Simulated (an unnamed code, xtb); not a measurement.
Species: ICl2 (charge -1, singlet). SMILES: Cl[I-]Cl

Atoms: Cl1, I2, Cl3. Bonds: Cl1-I2, I2-Cl3.

Optimised bond lengths (Å) and angles (degrees) at several levels: GFN-FF with xtb; GFN1-xTB with xtb; HF/def2-TZVP with the unnamed code; PBE/def2-TZVP with the unnamed code; wB97X-V/def2-TZVP with the unnamed code.

```
coordinate  GFN-FF  GFN1-xTB  HF/def2-TZVP  PBE/def2-TZVP  wB97X-V/def2-TZVP
----------  ------  --------  ------------  -------------  -----------------
Cl1-I2       2.567     2.526         2.574          2.598              2.553
I2-Cl3       2.567     2.526         2.574          2.598              2.553
Cl1-I2-Cl3   180.0     180.0         180.0          180.0              180.0
```
